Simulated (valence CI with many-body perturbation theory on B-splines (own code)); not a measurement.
## E1 transitions of At⁷¹⁺

Method: relativistic CI+MBPT: four valence electrons over a frozen Dirac-Fock core [Ne], a basis of 11 s, 11 p, 9 d, 7 f, 5 g, 2 h, 1 i functions for each j, with the one-electron correlation potential Σ1, the two-electron term Σ2, the three-electron term Σ3, Breit, model QED; selected CI, second order for the rest (own B-spline code, finite nucleus).

No measured spectrum was set against this ion. As an estimate, large intervals hold to a few tenths of a per cent, small ones and those within an open d or f shell to about a per cent.

Lines 201 to 250 of 271 in falling wavelength, among levels below 158.74 Ry, chosen from the strongest by gf and those to the six lowest levels. Wavelengths and rates use the calculated energies. Electric multipoles are in the length gauge, E1 and E2 with the static RPA response of the core. Weak lines are less certain than strong ones. Lines between different terms over intervals too small for the method are left out, as are lines whose strength nearly cancels. The highest levels of a list are the least certain.

Levels are named by their leading jj configuration (3d3/2^4 stands for four electrons in 3d with j = 3/2), which in mixed levels can hold well under half, so a name can repeat and another be missing. Letters in brackets count levels of one name in rising energy.

```csv
λ vac (nm),Upper,Lower,A (s⁻¹),S (a.u.) with core polarisation,S without
1.234,(3s^2 3d3/2^2) J=0,(3s^2 3p1/2 3d3/2) J=1,2.51e+13,2.33e-02,2.36e-02
1.234,(3s^2 3d3/2 3d5/2) J=2,(3s^2 3p1/2 3d5/2) J=2,1.03e+13,4.76e-02,4.83e-02
1.233,(3s^2 3p3/2 3d3/2) J=1,(3s^2 3p1/2 3p3/2) J=1,1.26e+13,3.50e-02,3.54e-02
1.232,(3s^2 3p3/2 3d3/2) J=2,(3s^2 3p1/2 3p3/2) J=1,4.72e+12,2.18e-02,2.21e-02
1.232,(3s^2 3p3/2 3d3/2) J=0,(3s^2 3p1/2 3p3/2) J=1,1.11e+13,1.02e-02,1.03e-02
1.229,(3s^2 3p1/2 3d3/2) J=1,(3s^2 3p1/2^2) J=0,1.59e+13,4.36e-02,4.42e-02
1.227,(3s^2 3d3/2 3d5/2) J=1,(3s^2 3p1/2 3d5/2) J=2,1.29e+13,3.54e-02,3.59e-02
1.205,(3s 3p1/2 3p3/2 3d3/2) J=2 [d],(3s 3p1/2^2 3p3/2) J=2,1.82e+12,7.85e-03,7.96e-03
1.203,(3s 3p1/2 3p3/2 3d3/2) J=1 [d],(3s 3p1/2^2 3p3/2) J=2,7.55e+10,1.95e-04,1.98e-04
1.203,(3s^2 3d3/2^2) J=2,(3s^2 3p1/2 3d3/2) J=2,7.42e+12,3.19e-02,3.23e-02
1.196,(3s 3p1/2 3p3/2 3d5/2) J=2 [b],(3s^2 3p1/2 3d3/2) J=1,3.37e+11,1.42e-03,1.44e-03
1.182,(3s^2 3d3/2^2) J=2,(3s 3p1/2^2 3p3/2) J=1,3.57e+08,1.45e-06,1.46e-06
1.169,(3s 3p1/2 3p3/2 3d5/2) J=2 [a],(3s^2 3p1/2 3d3/2) J=2,2.21e+10,8.71e-05,8.83e-05
1.157,(3s 3p1/2 3p3/2 3d5/2) J=3 [a],(3s^2 3p1/2 3d3/2) J=2,1.06e+09,5.66e-06,5.74e-06
1.149,(3s 3p1/2 3p3/2 3d5/2) J=2 [a],(3s 3p1/2^2 3p3/2) J=1,3.39e+10,1.27e-04,1.29e-04
1.149,(3s^2 3d3/2^2) J=0,(3s 3p1/2^2 3p3/2) J=1,1.80e+11,1.35e-04,1.37e-04
1.148,(3s^2 3d3/2^2) J=2,(3s 3p1/2^2 3p3/2) J=2,5.31e+10,1.99e-04,2.01e-04
1.144,(3s 3p1/2 3p3/2 3d5/2) J=3 [b],(3s^2 3p1/2 3d3/2) J=2,1.99e+09,1.03e-05,1.04e-05
1.142,(3s 3p1/2 3p3/2 3d5/2) J=1 [a],(3s^2 3p1/2 3d3/2) J=2,4.12e+10,9.08e-05,9.20e-05
1.134,(3s 3p1/2 3p3/2 3d5/2) J=2 [b],(3s^2 3p1/2 3d3/2) J=2,2.69e+11,9.68e-04,9.80e-04
1.125,(3s 3p1/2 3p3/2 3d5/2) J=3 [c],(3s^2 3p1/2 3d3/2) J=2,4.03e+09,1.99e-05,2.01e-05
1.123,(3s 3p1/2 3p3/2 3d5/2) J=1 [a],(3s 3p1/2^2 3p3/2) J=1,2.94e+11,6.16e-04,6.24e-04
1.119,(3s 3p1/2 3p3/2 3d5/2) J=1 [b],(3s^2 3p1/2 3d3/2) J=2,7.99e+06,1.66e-08,1.62e-08
1.117,(3s 3p1/2 3p3/2 3d5/2) J=2 [a],(3s 3p1/2^2 3p3/2) J=2,1.51e+11,5.19e-04,5.26e-04
1.115,(3s 3p1/2 3p3/2 3d5/2) J=2 [b],(3s 3p1/2^2 3p3/2) J=1,1.20e+11,4.10e-04,4.15e-04
1.106,(3s 3p1/2 3p3/2 3d5/2) J=3 [a],(3s 3p1/2^2 3p3/2) J=2,1.08e+11,5.03e-04,5.10e-04
1.104,(3s 3p1/2 3p3/2 3d5/2) J=1 [c],(3s^2 3p1/2 3d3/2) J=2,6.14e+09,1.22e-05,1.24e-05
1.103,(3s 3p1/2 3p3/2 3d5/2) J=3 [d],(3s^2 3p1/2 3d3/2) J=2,1.24e+08,5.75e-07,5.88e-07
1.103,(3s 3p1/2 3p3/2 3d5/2) J=2 [c],(3s^2 3p1/2 3d3/2) J=2,6.07e+09,2.01e-05,2.03e-05
1.102,(3s^2 3p3/2 3d5/2) J=2,(3s^2 3p1/2 3p3/2) J=2,5.60e+10,1.85e-04,1.87e-04
1.100,(3s 3p1/2 3p3/2 3d5/2) J=1 [b],(3s 3p1/2^2 3p3/2) J=1,5.28e+10,1.04e-04,1.06e-04
1.094,(3s 3p1/2 3p3/2 3d5/2) J=3 [b],(3s 3p1/2^2 3p3/2) J=2,1.89e+10,8.54e-05,8.65e-05
1.093,(3s 3p1/2 3p3/2 3d5/2) J=1 [a],(3s 3p1/2^2 3p3/2) J=2,6.17e+09,1.19e-05,1.21e-05
1.092,(3s 3p1/2 3p3/2 3d5/2) J=2 [d],(3s^2 3p1/2 3d3/2) J=2,1.91e+09,6.14e-06,6.22e-06
1.092,(3s^2 3p3/2 3d5/2) J=2,(3s^2 3p1/2 3p3/2) J=1,1.06e+09,3.41e-06,3.46e-06
1.086,(3s 3p1/2 3p3/2 3d5/2) J=1 [c],(3s 3p1/2^2 3p3/2) J=1,7.99e+09,1.52e-05,1.54e-05
1.085,(3s 3p1/2 3p3/2 3d5/2) J=2 [b],(3s 3p1/2^2 3p3/2) J=2,1.95e+11,6.16e-04,6.24e-04
1.085,(3s 3p1/2 3p3/2 3d5/2) J=2 [c],(3s 3p1/2^2 3p3/2) J=1,6.17e+10,1.94e-04,1.97e-04
1.083,(3s 3p1/2 3p3/2 3d5/2) J=0,(3s 3p1/2^2 3p3/2) J=1,8.09e+11,5.08e-04,5.14e-04
1.079,(3s^2 3p3/2 3d5/2) J=3,(3s^2 3p1/2 3p3/2) J=2,2.11e+07,9.16e-08,9.49e-08
1.077,(3s 3p1/2 3p3/2 3d5/2) J=3 [c],(3s 3p1/2^2 3p3/2) J=2,2.03e+11,8.78e-04,8.90e-04
1.075,(3s 3p1/2 3p3/2 3d5/2) J=2 [d],(3s 3p1/2^2 3p3/2) J=1,6.02e+10,1.84e-04,1.87e-04
1.071,(3s 3p1/2 3p3/2 3d5/2) J=1 [b],(3s 3p1/2^2 3p3/2) J=2,9.27e+10,1.69e-04,1.71e-04
1.067,(3s^2 3p3/2 3d5/2) J=1,(3s^2 3p1/2 3p3/2) J=2,8.81e+10,1.58e-04,1.60e-04
1.059,(3s^2 3d3/2 3d5/2) J=3,(3s^2 3p1/2 3d3/2) J=2,4.06e+08,1.66e-06,1.68e-06
1.058,(3s 3p1/2 3p3/2 3d5/2) J=1 [c],(3s 3p1/2^2 3p3/2) J=2,1.40e+10,2.46e-05,2.49e-05
1.057,(3s^2 3p3/2 3d5/2) J=1,(3s^2 3p1/2 3p3/2) J=1,7.28e+09,1.27e-05,1.29e-05
1.057,(3s 3p1/2 3p3/2 3d5/2) J=3 [d],(3s 3p1/2^2 3p3/2) J=2,3.93e+09,1.60e-05,1.63e-05
1.057,(3s 3p1/2 3p3/2 3d5/2) J=2 [c],(3s 3p1/2^2 3p3/2) J=2,2.26e+10,6.57e-05,6.66e-05
1.048,(3s^2 3d3/2 3d5/2) J=2,(3s^2 3p1/2 3d3/2) J=2,2.30e+10,6.53e-05,6.61e-05
```

Run time: the run behind this took 3.5 min on one thread of Arm Neoverse V1. The host was shared with other jobs, which can slow a run.
